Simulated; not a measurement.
Values are calculated unless marked as measured or tabulated.
Spin polarisation of the 6d1 shell in the rutherfordium ion Rf+. Start: [Rn] 5f14 6d(up 0.5, down 0.5) 7s2; electrons of 6d are moved from spin down to spin up, other shells keep equal spins. Level of theory: non-relativistic Kohn-Sham, PBE, spin-polarised, spherical densities, point nucleus (a radial shooting solver on a logarithmic mesh with Libxc functionals).

moment (Bohr magnetons),E - E(0) (eV),e(6d up) (eV),e(6d down) (eV),7s down minus up (eV),6p down minus up (eV)
0,0.000,-12.208,-12.208,0.000,0.000
0.25,-0.009,-12.282,-12.132,0.079,0.129
0.5,-0.038,-12.353,-12.053,0.157,0.258
0.75,-0.084,-12.422,-11.972,0.236,0.387
1,-0.150,-12.489,-11.889,0.314,0.516

At moment 1 the spin-polarisation energy is -0.150 eV and the 6d exchange splitting 0.600 eV, that is 0.600 eV per Bohr magneton; E = -I m^2/4 would give I = 0.600 eV.

Cost: 5 timed runs behind this took 0.29 s of wall time each, on one thread (processor not recorded).
